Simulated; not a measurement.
Polarisabilities and homonuclear dispersion coefficients (atomic units). All-electron calculation, scalar-relativistic Kohn-Sham, LDA (Slater exchange, Perdew-Wang correlation), spin-unpolarised, spherical densities, finite nucleus; Fermi nuclear charge, rms radius of each element as measured or else 0.836 A^(1/3) + 0.57 fm. Program: a radial shooting solver on a logarithmic mesh with Libxc functionals. Response by self-consistent Sternheimer equations with the Hartree and adiabatic LDA kernel, the relativistic mass of each level held fixed and spin-orbit coupling left out. For heavy and open-shell atoms this level of theory can miss by tens of per cent. "Uncoupled" leaves out the induced potential. Quadrupole and octupole values are given only where no p, d or f shell is open.

| species | configuration | alpha1 (bohr^3) | alpha1, uncoupled | alpha2 (bohr^5) | alpha3 (bohr^7) | C6 | C8 | recommended alpha1 |
|---|---|---|---|---|---|---|---|---|
| Cs+ | [Xe] | 16.22 | 27.29 | 90.94 | 1023 | 140.9 | 4217 | - |
| F3+ | [He] 2s2 2p2 | 0.8849 | 1.353 | - | - | 0.8128 | - | - |
| Tm3+ | [Xe] 4f12 | 4.842 | 9.686 | - | - | 24.64 | - | - |
| P | [Ne] 3s2 3p3 | 30.61 | 45.61 | - | - | 232.6 | - | 25 +/- 1 |
| Si2+ | [Ne] 3s2 | 11.21 | 19.11 | 35.26 | 178.2 | 37.71 | 747.6 | - |

Recommended values: Schwerdtfeger and Nagle, table of static dipole polarisabilities (2023 update), measured or computed.

Beside tabulated values, note that spin-unpolarised runs miss the spin-polarisation part of the exchange energy of open shells.

Run times: 5 timed runs behind this took 0.15 to 0.73 s of wall time each (median 0.27 s), on one thread (processor not recorded).
